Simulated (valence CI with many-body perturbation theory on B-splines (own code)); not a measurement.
Th40+: fill in the table

Calculated by configuration interaction combined with many-body perturbation theory (CI+MBPT): four valence electrons over a frozen Dirac-Fock core [Kr] 4d10, a basis of 8 s, 8 p, 9 d, 9 f, 6 g, 3 h, 2 i functions for each j, with the one-electron correlation potential Σ1 (screened to all orders), the two-electron term Σ2, the three-electron term Σ3, Breit, model QED; selected single and double excitations, second order for the rest (own B-spline code, finite nucleus).

The last digits are not significant, and no measured levels were compared; by estimate large intervals hold to a few tenths of a per cent, small ones and those within an open d or f shell to about a per cent. Core correlation moves these levels by up to 7900 cm⁻¹, and in measured spectra 5 to 20 % of such shifts remained as error; rates that hang on mixing are uncertain with them. Only levels of the ground parity were solved; by the run's estimate the other parity begins above the list, which can be wrong where configurations are misplaced.

| Level | E (eV) |
| --- | --- |
| (4f5/2^4) J=4 | 0.000 |
| (4f5/2^4) J=2 | 5.512 |
| (4f5/2^3 4f7/2) J=5 [a] | 9.098 |
| (4f5/2^3 4f7/2) J=4 [a] | ? |
| (4f5/2^3 4f7/2) J=6 [a] | 13.222 |
| (4f5/2^3 4f7/2) J=1 [a] | 13.515 |
| (4f5/2^3 4f7/2) J=7 | 14.591 |
| (4f5/2^3 4f7/2) J=3 [a] | 14.998 |
| (4f5/2^3 4f7/2) J=2 [a] | ? |
| (4f5/2^3 4f7/2) J=8 | ? |
| (4f5/2^3 4f7/2) J=3 [b] | ? |
| (4f5/2^4) J=0 | 16.073 |
| (4f5/2^3 4f7/2) J=2 [b] | 16.788 |
| (4f5/2^3 4f7/2) J=5 [b] | 18.807 |
| (4f5/2^3 4f7/2) J=4 [b] | 21.489 |
| (4f5/2^2 4f7/2^2) J=6 [a] | ? |
| (4f5/2^2 4f7/2^2) J=7 [a] | 23.629 |
| (4f5/2^3 4f7/2) J=1 [b] | 24.161 |
| (4f5/2^3 4f7/2) J=4 [c] | 24.856 |
| (4f5/2^2 4f7/2^2) J=8 [a] | ? |

Levels are named by their leading jj configuration (3d3/2^4 stands for four electrons in 3d with j = 3/2), which in mixed levels can hold well under half, so a name can repeat and another be missing. Letters in brackets count levels of one name in rising energy.

Problem. The levels stand in rising order. What does the calculation give for the missing energies?

Solution. (4f5/2^3 4f7/2) J=4 [a] 12.693; (4f5/2^3 4f7/2) J=2 [a] 15.357; (4f5/2^3 4f7/2) J=8 15.456; (4f5/2^3 4f7/2) J=3 [b] 15.961; (4f5/2^2 4f7/2^2) J=6 [a] 21.697; (4f5/2^2 4f7/2^2) J=8 [a] 24.923.

Time and hardware: the run behind this took 3.5 min of wall time on one thread of Intel Xeon 6975P-C (Granite Rapids). The host was shared with other jobs, which can slow a run.
